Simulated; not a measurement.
Polarisability of the radon ion Rn+, [Hg] 6p5, at imaginary frequency. Method: non-relativistic Kohn-Sham, PBE, spin-polarised, spherical densities, point nucleus; open shells are filled with parallel spins first (spin-orbit coupling, left out, can overturn this in heavy ions); relativity is left out, which matters for an element this heavy; computed with a radial shooting solver on a logarithmic mesh with Libxc functionals. Response by self-consistent Sternheimer equations with the Hartree and adiabatic LDA kernel.

| w (hartree) | alpha1(iw) (bohr^3) |
|---|---|
| 0.00266 | 23.73 |
| 0.0143 | 23.71 |
| 0.0360 | 23.61 |
| 0.0697 | 23.31 |
| 0.118 | 22.58 |
| 0.186 | 21.10 |
| 0.280 | 18.60 |
| 0.413 | 15.06 |
| 0.605 | 11.01 |
| 0.892 | 7.266 |
| 1.35 | 4.392 |
| 2.12 | 2.448 |
| 3.59 | 1.198 |
| 6.94 | 0.4474 |
| 17.5 | 0.1052 |

Static values: alpha1 = 23.73 bohr^3 (3.516 angstrom^3; uncoupled 41.05). C6 = 245.8, triple-dipole C9 = 4159 atomic units. One-pole (London) frequency 4 C6 / (3 alpha1^2) = 0.582 hartree, against 0.572 for minus the highest occupied eigenvalue.

Timing: the calculation behind this needed 2.3 s of wall time on one thread (processor not recorded).
